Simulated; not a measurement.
Reactions of BH$_{8}$NSi$_{2}$, SMILES `BN([SiH3])[SiH3]`.

Computed with an electronic-structure code on PBE0-D4/def2-TZVP structures; ΔE is electronic, products minus reactants. CCSD(T)/CBS is the MP2 limit (def2-TZVPP, def2-QZVPP) plus CCSD(T) − MP2 in def2-TZVPP, frozen cores. This one scheme is used for every species, atoms too. Double bonds are as drawn, so ΔE can hold a change between cis and trans. DFT in def2-TZVPP. Open shells (•) are unrestricted, without spin–orbit coupling. def2 core potentials past Kr. For Br, Ga, Ge, Hf, In outer-core shells are correlated without core-valence functions, so the limit isn't a true one: a few kJ/mol of doubt a bond, and 10 to 20 or more in all where bonds break to atoms. Scalar relativity is left out up to krypton. Each species was taken in one conformer, which may not be the lowest.

```
                                                                                         reaction  PBE0-D4 (eV)  CCSD(T)/CBS(def2) (eV)
                                  `BN([SiH3])[SiH3]` + `N[SiH2]S` → `[SiH3]N[SiH2]S` + `BN[SiH3]`         -0.20                   -0.18
                      `BN([SiH3])[SiH3]` + `[GeH3][CH2]CBr` → `BCCBr` + `[SiH3][N]([SiH3])[GeH3]`          1.01                    0.99
               `BN([SiH3])[SiH3]` + `[OH][Ga]([Cl])[Cl]` → `[SiH3][O][Ga]([Cl])[Cl]` + `BN[SiH3]`         -0.56                   -0.59
`BN([SiH3])[SiH3]` + `C[O][Hf]([Cl])([Cl])[Cl]` → `[SiH3][O][Hf]([Cl])([Cl])[Cl]` + `BN(C)[SiH3]`         -0.78                   -0.83
                                                            `BN([SiH3])[SiH3]` → `NB[SiH2][SiH3]`          0.60                    0.91
                                                            `BN([SiH3])[SiH3]` → `BN[SiH2][SiH3]`          0.28                    0.46
                                      `BN([SiH3])[SiH3]` + `[SiH3]`• → `BN([SiH2])[SiH3]`• + SiH₄         -0.01                    0.02
                                                    `BN([SiH3])[SiH3]` → H• + `BN([SiH2])[SiH3]`•          3.98                    4.23
                `BN([SiH3])[SiH3]` + `[SiH3][CH2][InH2]` → `B[SiH2][CH2][InH2]` + `[SiH3]N[SiH3]`          1.50                    1.52
                            `BN([SiH3])[SiH3]` + `C/C=C(\N)O` → `B/C(O)=C/C` + `NN([SiH3])[SiH3]`          2.38                    2.42
```

Largest T1 diagnostic: 0.015, for `BN([SiH2])[SiH3]`•.

Wall times of runs on species here (4 to 13 atoms): PBE0-D4/def2-TZVPP single point (23 runs), 0.45 to 13 s each on 2 to 4 threads, plus one NVIDIA H100 GPU for one of the runs; MP2/def2-QZVPP single point (20 runs), 4.8 to 41 s each on 2 to 4 threads, plus one NVIDIA H100 GPU for 3 of the runs; PBE0-D4/def2-TZVP relaxation (23 runs), 2 s to 2.6 min each on 2 to 4 threads, plus one NVIDIA H100 GPU for 3 of the runs; PBE0-D4/def2-TZVP vibrational analysis (15 runs), 9 s to 4 min each on 2 to 4 threads, plus one NVIDIA H100 GPU for one of the runs. They ran on various AMD EPYC, Arm Neoverse and Intel Xeon processors (where recorded). Some hosts and some GPUs were shared, so the times are rough. The program was a development build.
